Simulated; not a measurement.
The gradient vanishes at this geometry of [germylsilane]+ (point group C3v).

```xyz
8

Si    -1.3735     0.1351     0.0219
Ge     1.3826    -0.1360    -0.0221
H     -1.6533    -0.7780     1.1441
H     -1.4351     1.5852     0.2764
H     -1.6505    -0.3412    -1.3448
H      1.4990    -1.1295     1.1229
H      1.5051    -0.6562    -1.4456
H      1.7257     1.3206     0.2471
```
Charge +1, spin multiplicity 2.

Is this stationary point a minimum or a saddle point for r2SCAN/def2-TZVP, unrestricted as run? Give the evidence from the Hessian.

First-order saddle, 104i cm⁻¹. Vibrational wavenumbers (cm⁻¹): 104i, 188, 281, 281, 303, 303, 673, 755, 840, 840, 917, 917 (the lowest ones). The lowest imaginary mode moves all six hydrogens, twisting SiH3 against GeH3 about the Si–Ge bond. Stepping along it and relaxing lowers the energy by 0.72 kcal/mol: the bonds are kept (that point against this one: another conformation, H–Ge–Si–H torsions 60° against 0/120°), and the point group is then C3v (minimum). At the final point <S²> = 0.76.
